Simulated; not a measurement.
Values are calculated unless marked as measured or tabulated.
All-electron atom: Rf in [Rn] 5f14 6d1 7s2 6f1 (not the ground configuration). Level of theory: scalar-relativistic Kohn-Sham, PBE, spin-unpolarised, spherical densities, point nucleus (a radial shooting solver on a logarithmic mesh with Libxc functionals).

X-ray form factor f0, the Fourier transform of the density (f0(0) = 104):

| sin(theta)/lambda (1/angstrom) | f0 (electrons) |
|---|---|
| 0.05 | 101.682 |
| 0.1 | 98.417 |
| 0.15 | 94.016 |
| 0.2 | 89.236 |
| 0.25 | 84.404 |
| 0.3 | 79.669 |
| 0.4 | 70.874 |
| 0.5 | 63.347 |
| 0.6 | 57.121 |
| 0.8 | 47.679 |
| 1 | 40.896 |
| 1.25 | 34.592 |
| 1.5 | 29.596 |
| 2 | 21.764 |

Time and hardware: the calculation behind this took 0.26 s of wall time on one thread (processor not recorded).
